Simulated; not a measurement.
Reactions of CH4FInS, SMILES `[CH3][In]([F])[SH]`.

Computed with an electronic-structure code on PBE0-D4/def2-TZVP structures; ΔE is electronic, products minus reactants. CCSD(T)/CBS adds triple-zeta CCSD(T) − MP2 to the extrapolated MP2 energy (def2 sets, frozen cores). This one scheme is used for every species. DFT in def2-TZVPP. Elements past krypton have def2 core potentials. For Br, Ge, In, Y outer-core shells are correlated without core-valence functions, which leaves a few kJ/mol of doubt a bond. Scalar relativity is left out up to krypton. One conformer a species, not always the lowest. Close contacts that the SMILES don't draw, and that count in the energies: S···B 2.17 Å in `BC=S`; S···B 2.13 Å in `BC(C)=S`.

```
                                                                               reaction  CCSD(T)/CBS(def2) (eV)
  `[CH3][In]([F])[SH]` + `B[CH2][GeH2][Cl]` → `[CH3][In]([SH])[Cl]` + `B[CH2][GeH2][F]`                   -0.40
                               `[CH3][In]([F])[SH]` + HCl → `[CH3][In]([SH])[Cl]` + H–F                       ?
                                `[CH3][In]([F])[SH]` + HBr → `[CH3][In]([F])[Br]` + H₂S                   -0.45
                  `[CH3][In]([F])[SH]` + `C=C(S)OC` → `C[O][In]([CH3])[SH]` + `C=C(F)S`                    0.84
                             `[CH3][In]([F])[SH]` + CH₃OH → `C[O][In]([CH3])[SH]` + H–F                       ?
                             `[CH3][In]([F])[SH]` + `BC=S` → `[F][InH][SH]` + `BC(C)=S`                    0.01
`[CH3][In]([F])[SH]` + `C[O][Y]([CH3])[F]` → `C[O][In]([F])[SH]` + `[CH3][Y]([CH3])[F]`                    1.90
                 `[CH3][In]([F])[SH]` + `COC(O)C=O` → `C[O][In]([CH3])[F]` + `O=CC(O)S`                       ?
                            `[CH3][In]([F])[SH]` + CH₃NH₂ → `C[NH][In]([CH3])[F]` + H₂S                    0.84
        `[CH3][In]([F])[SH]` + `[OH][InH][Br]` → `[CH3][In]([F])[Br]` + `[OH][InH][SH]`                    0.00
```

(1) Fill in the missing values. (An estimate is asked.)

Largest T1 diagnostic: 0.021, for `BC=S`.

Results:

(1) The program gave: `[CH3][In]([F])[SH]` + HCl → `[CH3][In]([SH])[Cl]` + H–F: -0.60 eV; `[CH3][In]([F])[SH]` + CH₃OH → `C[O][In]([CH3])[SH]` + H–F: +0.41 eV; `[CH3][In]([F])[SH]` + `COC(O)C=O` → `C[O][In]([CH3])[F]` + `O=CC(O)S`: +0.66 eV.

Wall times of runs on species here (2 to 12 atoms): PBE0-D4/def2-TZVPP single point (26 runs), 0.15 to 7 s each on 2 to 4 threads, plus one NVIDIA H100 GPU for one of the runs; PBE0-D4/def2-TZVP relaxation (26 runs), 0.6 s to 1.8 min each on 2 to 4 threads, plus one NVIDIA H100 GPU for 2 of the runs; CCSD(T)/def2-TZVPP single point (26 runs), 0.25 s to 5.6 min each on 2 to 4 threads, plus one NVIDIA H100 GPU for 4 of the runs; PBE0-D4/def2-TZVP vibrational analysis (22 runs), 1.2 s to 11 min each on 2 to 4 threads, plus one NVIDIA H100 GPU for 2 of the runs. They ran on various AMD EPYC, Arm Neoverse and Intel Xeon processors (where recorded). Some hosts and some GPUs were shared with other jobs. The program was a development build.
